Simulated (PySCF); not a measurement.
Isomers of C4H10ClFSi, mass 140.022 u with the commonest isotopes. Theory: wB97X-D/def2-SVPD in PySCF (dipole) on a GFN2-xTB geometry, gas phase. One conformer each, none proved a minimum here; rigid rotors.

Question: Order these by rotational constant A, smallest first.
A. `[CH3:1][Si:2]([CH3:3])([F:4])[CH2:5][CH2:6][Cl:7]` with C1–Si2–C5–C6 -64°, Si2–C5–C6–Cl7 180°
B. `[CH3:1][C@:2]([F:3])([Cl:4])[CH2:5][CH2:6][SiH3:7]` with C1–C2–C5–C6 60°, C2–C5–C6–Si7 176°
C. `[CH3:1][C:2]([CH3:3])([F:4])[SiH2:5][CH2:6][Cl:7]` with C1–C2–Si5–C6 -166°, C2–Si5–C6–Cl7 179°
D. `[CH3:1][CH:2]([CH3:3])[CH2:4][Si@@H:5]([F:6])[Cl:7]` with C1–C2–C4–Si5 -62°, C2–C4–Si5–F6 -164°

Answer: D (2591 MHz), B (2918 MHz), A (3142 MHz), C (3808 MHz).

Question: Order these by rotational constant C, smallest first.
A. `[CH3:1][CH:2]([CH3:3])[CH2:4][Si@@H:5]([F:6])[Cl:7]` with C1–C2–C4–Si5 -62°, C2–C4–Si5–F6 -164°
B. `[CH3:1][C@:2]([F:3])([Cl:4])[CH2:5][CH2:6][SiH3:7]` with C1–C2–C5–C6 60°, C2–C5–C6–Si7 176°
C. `[CH3:1][C:2]([CH3:3])([F:4])[SiH2:5][CH2:6][Cl:7]` with C1–C2–Si5–C6 -166°, C2–Si5–C6–Cl7 179°
D. `[CH3:1][Si:2]([CH3:3])([F:4])[CH2:5][CH2:6][Cl:7]` with C1–Si2–C5–C6 -64°, Si2–C5–C6–Cl7 180°

Answer: D (712.7 MHz), C (739.7 MHz), B (771.4 MHz), A (843.8 MHz).

Question: Order these by out-of-plane moment Σ m c² = (Ia + Ib − Ic)/2, smallest first.
A. `[CH3:1][C@:2]([F:3])([Cl:4])[CH2:5][CH2:6][SiH3:7]` with C1–C2–C5–C6 60°, C2–C5–C6–Si7 176°
B. `[CH3:1][Si:2]([CH3:3])([F:4])[CH2:5][CH2:6][Cl:7]` with C1–Si2–C5–C6 -64°, Si2–C5–C6–Cl7 180°
C. `[CH3:1][C:2]([CH3:3])([F:4])[SiH2:5][CH2:6][Cl:7]` with C1–C2–Si5–C6 -166°, C2–Si5–C6–Cl7 179°

Answer: C (56.01 u·Å²), A (61.75 u·Å²), B (70.99 u·Å²).

```csv
SMILES,point group,Ia (u·Å²),Ib (u·Å²),Ic (u·Å²),κ,μa (D),μb (D),μc (D)
C[Si](C)(F)CCCl,C1,160.84,690.23,709.08,-0.98,2.44,0.17,1.71
CC(C)(F)[SiH2]CCl,C1,132.71,662.54,683.23,-0.98,2.09,0.21,1.43
CC(C)C[Si@@H](F)Cl,C1,195.04,515.90,598.95,-0.84,2.37,0.19,0.57
C[C@](F)(Cl)CC[SiH3],C1,173.16,605.50,655.18,-0.94,1.41,1.04,1.59
```

Timing: 4 timed runs behind this (TDDFT wB97X-D/def2-SVPD; inputs of 17 atoms) took 63 s to 2 min of wall time each, on one thread of various Arm Neoverse processors. The hosts were shared with other jobs.
